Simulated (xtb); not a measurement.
xtb input (GFN1-xTB):

```bash
xtb mol.xyz --gfn 1 --sp --chrg 1 --uhf 0
```
mol.xyz:
```
2

C     -0.00000000    -0.00000000    -0.63123353
N      0.00000000     0.00000000     0.54105731
```

Output:

```
           -------------------------------------------------
          |                Calculation Setup                |
           -------------------------------------------------

           -------------------------------------------------
          |                 G F N 1 - x T B                 |
           -------------------------------------------------

        Reference                      10.1021/acs.jctc.7b00118
      * Hamiltonian:
        H0-scaling (s, p, d)           1.850000    2.250000    2.000000
        zeta-weighting                 0.000000
      * Dispersion:
        s8                             2.400000
        a1                             0.630000
        a2                             5.000000
        s9                             0.000000
      * Repulsion:
        kExp                           1.500000
        rExp                           1.000000
      * Coulomb:
        alpha                          2.000000
        third order                    atomic
        anisotropic                    false
      * Halogen bond correction:
        rad-scale                      1.300000
        damping                        0.440000

          ...................................................
          :                      SETUP                      :
          :.................................................:
          :  # basis functions                   8          :
          :  # atomic orbitals                   8          :
          :  # shells                            4          :
          :  # electrons                         8          :
          :  # halogen bonds                     0          :
          :  max. iterations                   250          :
          :  Hamiltonian                  GFN1-xTB          :
          :  restarted?                      false          :
          :  GBSA solvation                  false          :
          :  PC potential                    false          :
          :  electronic temp.          300.0000000     K    :
          :  accuracy                    1.0000000          :
          :  -> integral cutoff          0.2500000E+02      :
          :  -> integral neglect         0.1000000E-07      :
          :  -> SCF convergence          0.1000000E-05 Eh   :
          :  -> wf. convergence          0.2000000E-04 e    :
          :  Broyden damping             0.4000000          :
          :  net charge                          1          :
          :  unpaired electrons                  0          :
          ...................................................

 iter      E             dE          RMSdq      gap      omega  full diag
   1     -4.4035429 -0.440354E+01  0.951E+00    1.85       0.0  T
   2     -3.9751259  0.428417E+00  0.143E+01    3.28       1.0  T
   3     -4.5573491 -0.582223E+00  0.290E+00    1.99       1.0  T
   4     -4.5443250  0.130240E-01  0.251E+00    1.87       1.0  T
   5     -4.5601883 -0.158633E-01  0.646E-01    1.97       1.0  T
   6     -4.5613893 -0.120101E-02  0.350E-02    1.94       2.0  T
   7     -4.5613924 -0.311053E-05  0.914E-03    1.94       7.7  T
   8     -4.5613927 -0.233698E-06  0.224E-03    1.94      31.5  T
   9     -4.5613927 -0.152884E-07  0.295E-05    1.94    2396.0  T
  10     -4.5613927 -0.257572E-11  0.267E-08    1.94  100000.0  T

   *** convergence criteria satisfied after 10 iterations ***

         #    Occupation            Energy/Eh            Energy/eV
      -------------------------------------------------------------
         1        2.0000           -1.1894844             -32.3675
         2        2.0000           -0.9860333             -26.8313
         3        2.0000           -0.9436399             -25.6777
         4        2.0000           -0.9436399             -25.6777 (HOMO)
         5                         -0.8722478             -23.7351 (LUMO)
         6                         -0.6857237             -18.6595
         7                         -0.6857237             -18.6595
         8                          0.4926593              13.4059
      -------------------------------------------------------------
                  HL-Gap            0.0713921 Eh            1.9427 eV
             Fermi-level           -0.9079438 Eh          -24.7064 eV

 SCC (total)                   0 d,  0 h,  0 min,  0.001 sec
 SCC setup                      ...        0 min,  0.000 sec (  6.930%)
 Dispersion                     ...        0 min,  0.000 sec (  3.351%)
 classical contributions        ...        0 min,  0.000 sec (  2.161%)
 integral evaluation            ...        0 min,  0.000 sec ( 11.429%)
 iterations                     ...        0 min,  0.001 sec ( 57.401%)
 molecular gradient             ...        0 min,  0.000 sec (  9.442%)
 printout                       ...        0 min,  0.000 sec (  8.616%)

         :::::::::::::::::::::::::::::::::::::::::::::::::::::
         ::                     SUMMARY                     ::
         :::::::::::::::::::::::::::::::::::::::::::::::::::::
         :: total energy              -4.480313193526 Eh    ::
         :: gradient norm              0.184815261195 Eh/a0 ::
         :: HOMO-LUMO gap              1.942678087509 eV    ::
         ::.................................................::
         :: SCC energy                -4.561392683906 Eh    ::
         :: -> electrostatic           0.216002899736 Eh    ::
         :: repulsion energy           0.081275716055 Eh    ::
         :: dispersion energy         -0.000196225674 Eh    ::
         :: halogen bond corr.         0.000000000000 Eh    ::
         :: add. restraining           0.000000000000 Eh    ::
         :: total charge               1.000000000000 e     ::
         :::::::::::::::::::::::::::::::::::::::::::::::::::::

           -------------------------------------------------
          |                Property Printout                |
           -------------------------------------------------

    * Orbital Energies and Occupations

         #    Occupation            Energy/Eh            Energy/eV
      -------------------------------------------------------------
         1        2.0000           -1.1894844             -32.3675
         2        2.0000           -0.9860333             -26.8313
         3        2.0000           -0.9436399             -25.6777
         4        2.0000           -0.9436399             -25.6777 (HOMO)
         5                         -0.8722478             -23.7351 (LUMO)
         6                         -0.6857237             -18.6595
         7                         -0.6857237             -18.6595
         8                          0.4926593              13.4059
      -------------------------------------------------------------
                  HL-Gap            0.0713921 Eh            1.9427 eV
             Fermi-level           -0.9079438 Eh          -24.7064 eV

  Mulliken/CM5 charges         n(s)   n(p)   n(d)
     1C     0.64895  0.76224   1.197  2.154  0.000
     2N     0.35105  0.23776   1.599  3.050  0.000

Wiberg/Mayer (AO) data.
largest (>0.10) Wiberg bond orders for each atom

 ---------------------------------------------------------------------------
     #   Z sym  total        # sym  WBO       # sym  WBO       # sym  WBO
 ---------------------------------------------------------------------------
     1   6 C    3.524 --     2 N    3.524
     2   7 N    3.524 --     1 C    3.524
 ---------------------------------------------------------------------------

Topologies differ in total number of bonds
Writing topology from bond orders to xtbtopo.mol

 dipole moment from electron density (au)
     X       Y       Z
   0.0000  -0.0000  -0.8504  total (Debye):    2.162

           -------------------------------------------------
Note: The following floating-point exceptions are signalling: IEEE_DENORMAL
normal termination of xtb
          | TOTAL ENERGY               -4.480313193526 Eh   |
          | GRADIENT NORM               0.184815261195 Eh/α |
          | HOMO-LUMO GAP               1.942678087509 eV   |
           -------------------------------------------------

------------------------------------------------------------------------
------------------------------------------------------------------------
 total:
 SCF:
```

This closed-shell singlet (¹Σ⁺) is the ground state of CN⁺, with a ³Π state close above it. As in the isoelectronic C₂, the singlet has strong multireference character, and single-determinant methods can reverse the order: at this geometry wB97M-V/def2-TZVPD puts the triplet 1.06 eV lower.
